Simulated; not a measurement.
Several settings on one geometry of Cu(amdMe)(C2H4) (C₆H₁₃CuN₂) (that of the charge 0 singlet, PBE-D4/def2-SVP). The program on 2 threads of AMD EPYC 7R13 on a shared host and a share (18 GiB) of an NVIDIA H100 80GB HBM3; times are rough.

```xyz
22

Cu   -0.6661   -1.1550   -0.0526
N     1.1267   -0.2739    0.1304
C     2.5341   -0.4853    0.3225
C     0.5496    0.9290    0.0251
C     1.2817    2.2466    0.0870
N    -0.7750    0.8429   -0.1545
C    -1.6297    1.9888   -0.2799
H     3.1682   -0.0614   -0.4950
H     2.7416   -1.5737    0.3485
H     2.9257   -0.0659    1.2828
H     1.1954    2.7823   -0.8818
H     2.3547    2.1207    0.3194
H     0.8290    2.9060    0.8558
H    -2.6644    1.6595   -0.5021
H    -1.3297    2.6824   -1.1043
H    -1.6858    2.6107    0.6496
C    -2.2069   -2.4130   -0.1791
C    -1.0031   -3.1185   -0.0002
H    -2.8856   -2.2240    0.6706
H    -2.6621   -2.3122   -1.1795
H    -0.4874   -3.5869   -0.8564
H    -0.7107   -3.4990    0.9937
```

Totals from different functionals, basis sets or treatments of relativity can't be compared as stabilities.

The 6-31G sets use Cartesian d functions.

The spins typed aren't always the lowest for that charge.

Problem. Give the basis size and estimate the energy, ⟨S²⟩, dipole and time of these runs.

```json
{"run": "1", "method": "UKS B97/def2-mTZVP", "charge": "0", "state": "triplet", "further keys": "pseudopotentials: {relativity: none}; forces asked"}
{"run": "2", "method": "RKS r2SCAN/def2-mTZVP", "charge": "0", "state": "singlet", "further keys": "accuracy: high; scf: {omitted_lower_state_checks: [starts]}; forces asked"}
{"run": "3", "method": "RKS SVWN5/def2-SVPD", "charge": "0", "state": "singlet", "further keys": "point_charges: [{charge: -1.00, position_ang: [7.705, 0.052, -0.799]}]; scf: {omitted_lower_state_checks: [starts]}; forces asked"}
{"run": "4", "method": "UKS PBE/6-31G*", "charge": "1", "state": "doublet", "further keys": "scf: {omitted_lower_state_checks: [starts]}; forces asked"}
```

Solution. 
```
run  functions  energy (Eh)  ⟨S²⟩  dipole (D)  wall time
  1        224   -1986.2472  2.01        2.12       11 s
  2        224   -1986.3758     –        0.18       13 s
  3        298   -1980.2211     –        1.91      2.7 s
  4        182   -1985.2905  0.76           –      2.5 s
```

The restricted singlet is unstable towards broken spin symmetry in Hartree–Fock (as tested in another run); at RKS r2SCAN/def2-mTZVP, RKS SVWN5/def2-SVPD this wasn't settled.
